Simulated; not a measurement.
Reaction (substitution at a C–O bond): `C[O][Zn][NH2]` + `C[N](C)[W]([OH])(=[S])=[S]` → `C[O][W](=[S])(=[S])[N](C)C` + `[NH2][Zn][OH]`

Gas-phase electronic energies from the program, PBE0-D4/def2-TZVP geometries. CCSD(T)/CBS is the MP2 limit (def2-TZVPP, def2-QZVPP) plus CCSD(T) − MP2 in def2-TZVPP, frozen cores. DFT in def2-TZVPP. B3LYP here is the variant with VWN-RPA as its local correlation; programs differ in this. HSE06 is defined as in plane-wave codes. Elements past krypton have def2 core potentials. For W outer-core shells are correlated without core-valence functions, which leaves a few kJ/mol of doubt a bond. Scalar relativity is left out up to krypton. Each species was taken in one conformer, which may not be the lowest.

`C[O][Zn][NH2]`:

Cartesian coordinates in Å:
```
C -0.340 0.759 1.756
O 0.689 0.490 0.848
Zn 0.509 -0.267 -0.740
N 0.587 -1.014 -2.386
H -1.095 1.450 1.354
H 0.090 1.232 2.647
H -0.864 -0.147 2.089
H 0.107 -0.516 -3.123
H 0.316 -1.986 -2.445
```

`C[N](C)[W]([OH])(=[S])=[S]`:

Cartesian coordinates in Å:
```
C 1.043 1.308 0.510
N 0.034 0.375 0.042
C -0.820 0.961 -0.977
W -0.215 -1.427 0.651
O 0.642 -2.584 -0.569
S 0.679 -1.615 2.577
S -2.305 -1.849 0.720
H 1.686 1.617 -0.323
H 1.661 0.855 1.281
H 0.564 2.204 0.922
H -1.335 1.843 -0.576
H -0.218 1.274 -1.838
H -1.571 0.251 -1.316
H 0.154 -3.213 -1.105
```

`C[O][W](=[S])(=[S])[N](C)C`:

Cartesian coordinates in Å:
```
C 1.408 1.034 2.741
O 0.964 0.584 1.485
W -0.693 0.103 0.780
S -2.017 1.774 0.918
S -1.465 -1.558 1.879
N -0.411 -0.381 -1.058
C -0.144 -1.733 -1.513
C -0.489 0.563 -2.159
H 1.196 0.284 3.510
H 0.908 1.970 3.008
H 2.485 1.201 2.687
H -0.937 -2.068 -2.192
H -0.092 -2.423 -0.673
H 0.808 -1.765 -2.055
H -1.290 0.275 -2.850
H -0.689 1.569 -1.796
H 0.457 0.571 -2.713
```

`[NH2][Zn][OH]`:

```xyz
6

N     0.968   -0.470    0.958
Zn   -0.307   -0.102   -0.272
O    -1.596    0.015   -1.482
H     0.814   -0.095    1.884
H     1.919   -0.252    0.691
H    -1.797    0.904   -1.779
```

| level | ΔE (kJ/mol) | difference from CCSD(T)/CBS |
| --- | --- | --- |
| LDA (SPW92) | -22.9 | 2.7 |
| PBE-D4 | -24.1 | 1.5 |
| revPBE-D4 | -24.2 | 1.4 |
| BLYP-D4 | -25.8 | -0.2 |
| r2SCAN-D4 | -23.3 | 2.3 |
| B97M-V | -23.0 | 2.6 |
| PBE0-D4 | -22.9 | 2.7 |
| B3LYP-D4 | -24.9 | 0.7 |
| r2SCANh-D4 | -22.9 | 2.7 |
| r2SCAN0-D4 | -22.3 | 3.3 |
| HSE06-D4 | -23.0 | 2.6 |
| BHLYP-D4 | -24.2 | 1.4 |
| CAM-B3LYP-D4 | -23.6 | 2.0 |
| ωB97M-V | -22.0 | 3.6 |
| B2PLYP | -24.4 | 1.2 |
| PBE-QIDH | -24.0 | 1.6 |
| PBE | -21.2 | 4.4 |
| revPBE | -20.2 | 5.4 |
| BLYP | -21.0 | 4.6 |
| r2SCAN | -22.1 | 3.5 |
| PBE0 | -20.1 | 5.5 |
| B3LYP | -20.6 | 5.0 |
| r2SCANh | -21.7 | 3.9 |
| HSE06 | -20.3 | 5.3 |
| BHLYP | -19.9 | 5.7 |
| CAM-B3LYP | -20.6 | 5.0 |
| RPA@PBE/def2-TZVPP | -24.8 | 0.8 |
| HF/def2-SVP | -9.6 | 16.0 |
| MP2/def2-SVP | -18.7 | 6.9 |
| CCSD/def2-SVP | -14.3 | 11.3 |
| CCSD(T)/def2-SVP | -15.8 | 9.8 |
| HF/def2-TZVPP | -18.4 | 7.2 |
| MP2/def2-TZVPP | -30.4 | -4.8 |
| CCSD/def2-TZVPP | -24.1 | 1.5 |
| CCSD(T)/def2-TZVPP | -26.0 | -0.4 |
| HF/def2-QZVPP | -18.7 | 6.9 |
| MP2/def2-QZVPP | -30.2 | -4.6 |
| HF/CBS(def2) | -18.8 | 6.8 |
| MP2/CBS(def2) | -29.9 | -4.3 |
| CCSD/CBS(def2) | -23.6 | 2.0 |
| CCSD(T)/CBS | -25.6 | 0 |

Largest T1 diagnostic among the species: 0.021, so the coupled-cluster value is less sure than usual.

Leaving LDA and LC-ωPBE aside and taking each functional with its dispersion term where it has one, the values spread over 3.9 kJ/mol, from BLYP-D4 to ωB97M-V. In def2-TZVPP, CCSD(T) changes the Hartree–Fock value by −7.6 kJ/mol (the triples alone add −2.0 kJ/mol) and MP2 changes it by −12.0 kJ/mol.

CCSD(T)/CBS has its own doubt, a few kJ/mol and more with outer-core shells, so smaller differences from it don't rank the levels.

Wall-clock times of runs on species here (6 to 17 atoms): revPBE-D4/def2-TZVPP single point (4 runs), 0.65 to 9 s each on 2 to 4 threads, plus one NVIDIA H100 GPU for 2 of the runs; PBE0-D4/def2-TZVPP single point (4 runs), 0.9 to 8 s each on 2 to 4 threads, plus one NVIDIA H100 GPU for 2 of the runs; r2SCAN0-D4/def2-TZVPP single point (4 runs), 1.4 to 7.5 s each on 2 to 4 threads, plus one NVIDIA H100 GPU for 2 of the runs; CAM-B3LYP-D4/def2-TZVPP single point (4 runs), 1.1 to 7.5 s each on 2 to 4 threads, plus one NVIDIA H100 GPU for 2 of the runs; MP2/def2-QZVPP single point (2 runs), 7 to 12 s each on one NVIDIA H100 GPU, with 2 to 4 threads; PBE0-D4/def2-TZVP vibrational analysis (3 runs), 45 s to 2.7 min each on 2 to 4 threads, plus one NVIDIA H100 GPU for one of the runs. They ran on AMD EPYC 7R13 or AMD EPYC 9R45 (where recorded). Some hosts and some GPUs were shared, and the program was a development build.
